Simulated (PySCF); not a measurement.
Compound: C5H12OSi3.
Atom-mapped SMILES: `[SiH3:1][C:2]([SiH3:3])([SiH3:4])[c:5]1[cH:6][cH:7][cH:8][o:9]1`

Structure used (GFN2-xTB), in Å, numbered top down from 1:
```
atom  x, y, z in Å
Si1   -1.3362    1.1627    1.4860
C2    -0.6660   -0.2276    0.3581
Si3   -1.8443   -0.5650   -1.1041
Si4   -0.3232   -1.8172    1.3656
C5     0.6429    0.2149   -0.1616
C6     1.0195    1.1464   -1.0878
C7     2.4355    1.1086   -1.1445
C8     2.8235    0.1621   -0.2519
O9     1.7426   -0.3834    0.3472
H10   -2.6174    0.7545    2.0629
H11   -0.3724    1.4374    2.5537
H12   -1.5156    2.3851    0.6982
H13   -2.1458    0.6784   -1.8199
H14   -1.2094   -1.4964   -2.0393
H15   -3.0938   -1.1308   -0.5948
H16    0.5030   -1.5335    2.5385
H17   -1.6137   -2.3486    1.8178
H18    0.3344   -2.8092    0.5141
H19    0.3694    1.7770   -1.6588
H20    3.0709    1.7054   -1.7669
H21    3.7870   -0.2039    0.0416
```

Probes without a nucleus sit at each ring's centroid and 1 Å off its mean plane on both sides; NICS is minus the shielding there, NICSzz its component along the normal. Level: GIAO PBE0/pcSseg-1 (PySCF, non-relativistic, gas phase) on the GFN2-xTB geometry, one conformer.

Ring bond lengths (Å), with Mayer bond orders in brackets: C5–C6 1.367 (1.57), C6–C7 1.418 (1.27), C7–C8 1.358 (1.62), C8–O9 1.351 (1.06), O9–C5 1.351 (1.03).

Q: What do the NICS probes read (ppm)?

A: 
| ring | type | NICS(0) | NICS(1), two faces | NICS(1)zz, two faces | rms pucker (Å) | centre to ring atoms, mean (Å) |
| --- | --- | --- | --- | --- | --- | --- |
| C5–C6–C7–C8–O9 | 5-membered ring with O; formal bonds all aromatic | -11.7 | -9.9 / -10.1 | -24.5 / -24.8 | 0.00 | 1.16 |

Q: What do they say, and how far can they be read as aromaticity?

A: 
- C5–C6–C7–C8–O9: mean NICS(1)zz -24.6 ppm, shielded. For a flat ring without four-coordinate atoms the NICS criterion counts such a value as aromatic.

Q: And the bond-length index? HOMA = 1 − mean of α(R − Ropt)² over the ring bonds, with Krygowski's 1993 parameters (CC: Ropt 1.388 Å, α 257.7 Å⁻²; CO: Ropt 1.265 Å, α 157.38 Å⁻²).

A: 
- C5–C6–C7–C8–O9: HOMA 0.42; the largest term is that of O9–C5, α(R − Ropt)² = 1.17.

Q: Give the inner angles of the rings and the Hirshfeld charges of the ring atoms.

A: 
- C5–C6–C7–C8–O9: C5 109.4° (+0.059 e), C6 106.5° (-0.094 e), C7 106.1° (-0.088 e), C8 110.1° (+0.001 e), O9 107.8° (-0.038 e); sum 540.0° against 540° for a flat convex ring.

Q: How shielded are the nuclei of the rings and their hydrogens (means over atoms taken as equivalent)?

A: 
```json
{"atoms": "C5", "environment": "substituted aromatic carbon", "σ isotropic (ppm)": "26.4", "principal values of the symmetric part, first atom (ppm)": "-50.4, 35.4, 94.1"}
{"atoms": "C6", "environment": "aromatic CH carbon", "σ isotropic (ppm)": "74.5", "principal values of the symmetric part, first atom (ppm)": "-10.3, 71.3, 162.6"}
{"atoms": "C7", "environment": "aromatic CH carbon", "σ isotropic (ppm)": "67.3", "principal values of the symmetric part, first atom (ppm)": "-21.4, 64.5, 158.9"}
{"atoms": "C8", "environment": "aromatic CH next to a ring oxygen", "σ isotropic (ppm)": "42.2", "principal values of the symmetric part, first atom (ppm)": "-30.4, 49.3, 107.6"}
{"atoms": "O9", "environment": "furan-type oxygen", "σ isotropic (ppm)": "25.6", "principal values of the symmetric part, first atom (ppm)": "-85.7, -48.4, 211.1"}
{"atoms": "H19", "environment": "aromatic hydrogen", "σ isotropic (ppm)": "25.33", "principal values of the symmetric part, first atom (ppm)": "22.2, 24.2, 29.7"}
{"atoms": "H20", "environment": "aromatic hydrogen", "σ isotropic (ppm)": "25.03", "principal values of the symmetric part, first atom (ppm)": "23.1, 25.4, 26.6"}
{"atoms": "H21", "environment": "aromatic hydrogen", "σ isotropic (ppm)": "24.37", "principal values of the symmetric part, first atom (ppm)": "21.2, 24.8, 27.1"}
```

Timing: the PBE0/pcSseg-1 NMR shielding run behind this (21 atoms in its input) took 63 s of wall time on one thread of Arm Neoverse V2, with a peak memory of 1.1 GiB. The host was shared with other jobs, which can slow a run.
